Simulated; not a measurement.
Results of a calculation; reference values are marked as such.
Neutral californium, 98 electrons, occupied as [Rn] 5f10 7s1 6f1 (not the ground configuration).

Code: a radial shooting solver on a logarithmic mesh with Libxc functionals. Model: scalar-relativistic Kohn-Sham, PBE, spin-unpolarised, spherical densities, point nucleus.

Energy parts (Ry):
| part | energy |
|---|---|
| total | -65891.0769 |
| kinetic | 80037.9234 |
| electron-nucleus | -169126.1553 |
| Hartree | 24257.4891 |
| exchange-correlation | -1060.3341 |

Orbitals (lengths in bohr, moments of r in powers of bohr; <r^-3> diverges for s and p1/2; r(90%) holds 90 % of the orbital's charge):
orbital	occ.	eigenvalue (Ry)	<r^-3>	r(90%)
1s	2	-9984.139	-	0.0231
2s	2	-1913.606	-	0.0814
2p	6	-1548.675	62540	0.0809
3s	2	-492.9627	-	0.197
3p	6	-393.2666	15560	0.210
3d	10	-315.8085	1622	0.198
4s	2	-130.3475	-	0.412
4p	6	-97.91136	4230	0.453
4d	10	-68.41890	407.1	0.479
4f	14	-38.21394	93.35	0.485
5s	2	-29.93635	-	0.829
5p	6	-19.62601	1072	0.947
5d	10	-9.64871	86.05	1.12
6s	2	-4.49827	-	1.85
6p	6	-2.13389	157.9	2.41
5f	10	-0.65569	9.617	1.94
7s	1	-0.55807	-	5.23
6f	1	-0.03159	0.001905	23.6

The highest occupied level is 6f at -0.430 eV. Summed over all electrons, <r^2> = 383.7 bohr^2, which gives a Langevin (diamagnetic) susceptibility term of -304 x 10^-6 cm^3/mol. The density falls to 0.001 e/bohr^3 at r = 4.42 bohr.

Run time: the calculation behind this needed 0.3 s on one thread (processor not recorded).
